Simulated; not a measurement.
CH4AlBF2Mg: where a starting geometry ends

The starting geometry of this gas-phase singlet was optimised with GFN2-xTB.

```yaml
atoms:
  - { symbol: C, position_ang: [-0.9212, -1.3225, 0.5551] }
  - { symbol: Al, position_ang: [0.9105, -0.8932, -0.3819] }
  - { symbol: B, position_ang: [-1.6241, -1.7979, -0.5167] }
  - { symbol: F, position_ang: [0.2034, 0.1344, -1.6610] }
  - { symbol: F, position_ang: [1.7239, 0.2048, 0.5745] }
  - { symbol: Mg, position_ang: [-1.3682, 0.6053, -0.6851] }
  - { symbol: H, position_ang: [-2.0776, -2.1949, -1.5059] }
  - { symbol: H, position_ang: [-0.8532, -1.3384, 1.6328] }
  - { symbol: H, position_ang: [-2.1704, 1.9427, -0.7982] }
  - { symbol: H, position_ang: [1.6753, -2.0150, -1.0567] }
```

Task: Predict what becomes of its bonds when it is optimised with B3LYP-D3(BJ)/def2-SVP.

Result: A bond breaks, giving a structure with F4 bridging Al2 and Mg6, given below by its coordinates. Contacts that open: B3–Mg6 (2.42 → 2.99 Å).

The energy falls by 0.53 eV over 15 steps:

| step | E − E(last) (eV) |
| --- | --- |
| 1 | 0.530 |
| 3 | 0.097 |
| 4 | 0.055 |
| 6 | 0.031 |
| 7 | 0.021 |
| 9 | 0.002 |
| 10 | 0.001 |
| 12 | 0.000 |
| 13 | 0.000 |
| 15 | 0.000 |

Final geometry (Å):

| atom | x (Å) | y (Å) | z (Å) |
| --- | --- | --- | --- |
| C | -0.9613 | -1.1093 | 0.3493 |
| Al | 0.9692 | -0.9119 | -0.4307 |
| B | -1.5611 | -2.0809 | -0.4061 |
| F | 0.4937 | 0.6419 | -1.2348 |
| F | 1.9588 | -0.5224 | 0.8669 |
| Mg | -1.3616 | 0.8830 | -0.7341 |
| H | -1.9777 | -2.8611 | -1.1946 |
| H | -0.9913 | -0.8424 | 1.4106 |
| H | -2.5283 | 2.0774 | -0.9611 |
| H | 1.4579 | -1.9489 | -1.5086 |

The end wasn't checked by frequencies. Run with an electronic-structure code, 50 s on 2 threads of Arm Neoverse V1, with other jobs on the host.
